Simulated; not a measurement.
All-electron atom: neutral tantalum in [Xe] 4f14 5d3 6s1 6p1 (not the ground configuration). Calculated with a radial shooting solver on a logarithmic mesh with Libxc functionals: scalar-relativistic Kohn-Sham, LDA (Slater exchange, Perdew-Zunger correlation), spin-polarised, spherical densities, point nucleus; open shells are filled with parallel spins first (spin-orbit coupling, left out, can overturn this in heavy ions).

X-ray form factor f0, the Fourier transform of the density (f0(0) = 73):

sin(theta)/lambda (1/angstrom),f0 (electrons)
0.05,71.669
0.1,68.639
0.15,65.150
0.2,61.626
0.25,58.144
0.3,54.744
0.4,48.400
0.5,42.874
0.6,38.160
0.8,30.628
1,25.020
1.25,20.210
1.5,17.200
2,13.612

The calculation behind this took 0.37 s of wall time on one thread (processor not recorded).
